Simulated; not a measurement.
Program: an electronic-structure code. Geometries: PBE0-D4/def2-TZVP. ΔE: electronic, gas phase. CBS: MP2 limit from def2 TZ/QZ plus the TZ coupled-cluster correction, frozen cores. DFT in def2-TZVPP. For Ge outer-core shells are correlated without core-valence functions, which leaves a few kJ/mol of doubt a bond. Scalar relativity is left out up to krypton. Each species was taken in one conformer, which may not be the lowest.

`[AlH2][CH2][SiH2][GeH3]` + `FCCF` → `FC[CH2][GeH3]` + `F[SiH2][CH2][AlH2]`  (formal exchange of groups at a Ge–Si bond)

CCSD(T)/CBS gives -188.2 kJ/mol.

Another level gave -160.5 kJ/mol. Which?
A. r2SCAN0/def2-TZVPP
B. CCSD/def2-TZVPP
C. PBE0-D4/def2-TZVPP
D. PBE-D4/def2-TZVPP

C. PBE0-D4 -160.5, PBE-D4 -151.7, r2SCAN0 -176.3, CCSD/def2-TZVPP -190.4 kJ/mol.

What do rigid-rotor, harmonic-oscillator terms from PBE0-D4/def2-TZVP frequencies (298.15 K, 1 bar) make of the CCSD(T)/CBS value? (Estimate.)

The calculation gave: ΔZPE = -1.2 kJ/mol, ΔH = -188.2 kJ/mol, ΔS = 27 J/(mol·K), ΔG = -196.4 kJ/mol.

Largest T1 diagnostic among the species: 0.012.

In def2-TZVPP, CCSD(T) changes the Hartree–Fock value by +20.5 kJ/mol (the triples alone add +4.1 kJ/mol) and MP2 changes it by +6.3 kJ/mol. The D4 term adds +7.0 kJ/mol with B3LYP and +3.8 kJ/mol with PBE0; it sums over pairs of atoms, weighted by their polarisabilities, and B3LYP, whose exchange is more repulsive, gets the larger term. At CCSD(T), def2-SVP lies +15.3 kJ/mol from the extrapolated value and def2-TZVPP +1.9 kJ/mol.

CCSD(T)/CBS has its own doubt, a few kJ/mol and more with outer-core shells, so smaller differences from it don't rank the levels.

B3LYP here is the variant with VWN-RPA as its local correlation; programs differ in this.

Wall times of runs on species here (8 to 13 atoms): PBE-D4/def2-TZVPP single point (4 runs), 0.9 to 3.8 s each; PBE0-D4/def2-TZVPP single point (4 runs), 1.4 to 4.3 s each; CCSD(T)/def2-SVP single point (4 runs), 1.1 to 7.5 s each; PBE0-D4/def2-TZVP relaxation (4 runs), 5.5 s to 2.1 min each; CCSD(T)/def2-TZVPP single point (4 runs), 22 s to 3.8 min each; PBE0-D4/def2-TZVP vibrational analysis (4 runs), 32 s to 3.5 min each. They ran on 2 to 4 threads of various AMD EPYC and Arm Neoverse processors. The hosts were shared, and the program was a development build.
